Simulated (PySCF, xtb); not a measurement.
CI3, SMILES I[C+](I)I, charge +1.

Coordinates come from a PBE0-D3(BJ)/def2-SVP optimisation. The def2 effective core potentials stand for the cores of I; spin–orbit coupling is left out.

Computed with PySCF with IEF-PCM-M06-2X/def2-SVP.

The values are the electrostatic part of the solvation free energy, E(continuum) − E(gas) at the gas-phase geometry, in a cavity of scaled van der Waals radii (PySCF's table); cavitation and dispersion terms are not included. In vacuum the orbital gap is 5.06 eV.

| solvent | ε | ΔG(elec) (kcal/mol) | gap (eV) |
|---|---|---|---|
| water | 78.36 | -51.2 | 5.12 |
| chlorobenzene | 5.70 | -42.6 | 5.11 |
| tetrahydrofuran | 7.43 | -44.7 | 5.11 |

For comparison, GFN2-xTB/ALPB(water) (xtb, at the GFN2-xTB geometry, all terms of that model) gives -42.7 kcal/mol.
